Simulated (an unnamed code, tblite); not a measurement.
Cost and result up the ladder for tetracene, `c1ccc2cc3cc4ccccc4cc3cc2c1` (30 atoms). Charge 0, multiplicity 1. Geometry: PBE-D4/def2-SVP.

The unnamed code on 8 threads of Intel Xeon Platinum 8259CL on a shared host; xTB runs through tblite on one thread. Times are rough, summed over both states, and most runs start from the orbitals of an earlier one. PBE0-D4/def2-TZVP serves as the yardstick here, not as an exact answer. The other state is a triplet.

The xTB rows come from tblite. Single mean-field runs in def2-TZVP are fitted with def2-universal-jkfit.

xTB has no spin-polarisation term.

```json
{"level": "GFN2-xTB", "functions": "84", "vertical triplet (eV)": "1.58", "difference from PBE0-D4/def2-TZVP (eV)": "0.25"}
{"level": "GFN1-xTB", "functions": "96", "vertical triplet (eV)": "1.57", "difference from PBE0-D4/def2-TZVP (eV)": "0.24"}
{"level": "PBE-D4/def2-TZVP", "functions": "630", "vertical triplet (eV)": "1.29", "difference from PBE0-D4/def2-TZVP (eV)": "-0.04"}
{"level": "PBE0-D4/def2-TZVP", "functions": "630", "vertical triplet (eV)": "1.33", "difference from PBE0-D4/def2-TZVP (eV)": "0.00"}
```

Q: Estimate how long each takes.

A: PBE-D4/def2-TZVP 27 s; PBE0-D4/def2-TZVP 72 s. On shared hardware such times vary by a factor of up to 3.

Wall time of the runs with 30 atoms in the input: PBE-D4/def2-TZVP single point in the unnamed code (2 runs), 11 to 17 s each on 8 threads; PBE0-D4/def2-TZVP single point in the unnamed code (2 runs), 23 to 49 s each on 8 threads. They ran on Intel Xeon Platinum 8259CL. The machines were shared with other jobs. The unnamed code was a development build.
